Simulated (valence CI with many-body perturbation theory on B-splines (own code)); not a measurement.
# Energy levels of Fr¹⁵⁺

Level of theory: relativistic CI+MBPT: four valence electrons over a frozen Dirac-Fock core [Xe] 4f14, radial functions for each j: 7 s, 7 p, 8 d, 6 f, 4 g, 1 h, with the one-electron correlation potential Σ1, the two-electron term Σ2, the three-electron term Σ3, Breit, model QED; selected CI, second order for the rest, scaled by the run's own slope (own B-spline code, finite nucleus).

No measured levels were compared; by estimate terms of the open shell hold to 2 to 4 % of their energy, and close levels can change places. Excitations out of the core, of the other parity, are not computed and may begin above about 63.2 eV (a cautious bound); beyond it only levels of the ground parity were kept, without lifetimes.

Levels 1 to 45 of 72, with energies above the lowest level, (5d3/2^4) J=0. "Leading %" is the weight of the configuration and term that name the level; weights of strongly mixed levels are sums over their largest components and can fall short. In the jj column 3d3/2^4 stands for four electrons in 3d with j = 3/2. Lifetimes count E1, E2, E3, M1 and M2 decay at the calculated energies, and are blank where another channel may lead or the interval is too uncertain; long ones can be off by a factor of two.

```tsv
No.	Configuration	Term	J	E (cm⁻¹)	Leading %	Lifetime	g	Leading jj
1	5d4	3P	0	0	55			5d3/2^4 (95 %)
2	5d4	5D	1	37293	67	671 μs	1.499	5d3/2^3 5d5/2 (96 %)
3	5d4	5D	2	54632	59	6.79 ms	1.322	5d3/2^3 5d5/2 (76 %)
4	5d4	3F	4	56937	30		1.106	5d3/2^3 5d5/2 (95 %)
5	5d4	5D	3	61079	37	155 ms	1.220	5d3/2^3 5d5/2 (81 %)
6	5d4	5D	0	89688	60	175 μs		5d3/2^2 5d5/2^2 (93 %)
7	5d4	5D	4	93765	42	630 μs	1.161	5d3/2^2 5d5/2^2 (93 %)
8	5d4	5D	2	94306	31	301 μs	1.123	5d3/2^2 5d5/2^2 (80 %)
9	5d4	3G	3	96353	44	566 μs	1.102	5d3/2^2 5d5/2^2 (81 %)
10	5d4	3H	5	103750	69	1.06 ms	1.084	5d3/2^2 5d5/2^2 (99 %)
11	5d4	3P	1	107360	50	400 μs	1.171	5d3/2^2 5d5/2^2 (90 %)
12	5d4	3H	6	109180	53	587 ms	1.088	5d3/2^2 5d5/2^2 (98 %)
13	5d4	3G	4	115290	59	2.22 ms	1.033	5d3/2^2 5d5/2^2 (96 %)
14	5d4	3F	3	115420	43	677 μs	1.118	5d3/2^2 5d5/2^2 (92 %)
15	5d4	3D	2	116550	36	1.67 ms	1.109	5d3/2^2 5d5/2^2 (94 %)
16	5d4	3F	2	134740	43	261 μs	1.011	5d3/2^2 5d5/2^2 (88 %)
17	5d4	3F	4	137000	54	470 μs	1.233	5d3/2^2 5d5/2^2 (61 %)
18	5d4	3F	3	149430	47	183 μs	1.150	5d3/2 5d5/2^3 (92 %)
19	5d4	1G	4	151840	35	262 μs	1.109	5d3/2 5d5/2^3 (60 %)
20	5d4	3P	2	154990	48	1.81 ms	1.244	5d3/2^2 5d5/2^2 (80 %)
21	5d4	3D	1	156660	62	137 μs	0.881	5d3/2 5d5/2^3 (93 %)
22	5d4	3G	5	157590	69	393 μs	1.148	5d3/2 5d5/2^3 (99 %)
23	5d4	1I	6	159980	53	430 μs	1.077	5d3/2 5d5/2^3 (98 %)
24	5d4	3P	0	166490	57	298 μs		5d3/2 5d5/2^3 (64 %)
25	5d4	3F	2	170080	54	199 μs	1.027	5d3/2 5d5/2^3 (81 %)
26	5d4	1F	3	172730	38	281 μs	1.091	5d3/2 5d5/2^3 (95 %)
27	5d4	1S	0	191220	65	448 μs		5d3/2^2 5d5/2^2 (54 %)
28	5d4	3P	1	192080	92	213 μs	1.446	5d3/2 5d5/2^3 (96 %)
29	5d4	3F	3	192100	67	346 μs	1.064	5d3/2 5d5/2^3 (99 %)
30	5d4	1G	4	195560	74	222 μs	1.040	5d3/2 5d5/2^3 (91 %)
31	5d4	1D	2	199210	63	267 μs	1.116	5d3/2 5d5/2^3 (66 %)
32	5d4	3F	4	214000	51	123 μs	1.162	5d5/2^4 (91 %)
33	5d4	1D	2	231910	50	121 μs	1.039	5d5/2^4 (74 %)
34	5d4	1S	0	270630	62	79.6 μs		5d5/2^4 (78 %)
35	5d3 6s	5F	1	613960	62		0.255	5d3/2^3 6s (90 %)
36	5d3 6s	5F	2	619550	35		1.052	5d3/2^3 6s (91 %)
37	5d3 6s	5F	3	655240	75		1.232	5d3/2^2 5d5/2 6s (94 %)
38	5d3 6s	5F	2	658470	52		1.082	5d3/2^2 5d5/2 6s (90 %)
39	5d3 6s	5P	1	666980	47		1.738	5d3/2^2 5d5/2 6s (95 %)
40	5d3 6s	5F	4	668480	47		1.193	5d3/2^2 5d5/2 6s (87 %)
41	5d3 6s	3F	2	668580	44		1.229	5d3/2^2 5d5/2 6s (99 %)
42	5d3 6s	3G	5	672620	43		1.184	5d3/2^2 5d5/2 6s (93 %)
43	5d3 6s	3G	3	675680	49		0.921	5d3/2^2 5d5/2 6s (94 %)
44	5d3 6s	3P	1	677420	35		1.300	5d3/2^2 5d5/2 6s (92 %)
45	5d3 6s	3H	4	678380	42		0.970	5d3/2^2 5d5/2 6s (97 %)
```

The ionisation energy to 5d3 4F_3/2 of the next ion comes out as 325.36 eV (NIST: 324 ± 3 eV (theoretical)). All 72 levels together are meant to be complete up to 509990 cm⁻¹.

Timing: the run behind this took 5.4 min of wall time on one thread of Intel Xeon at 2.3 GHz. The host was shared with other jobs.
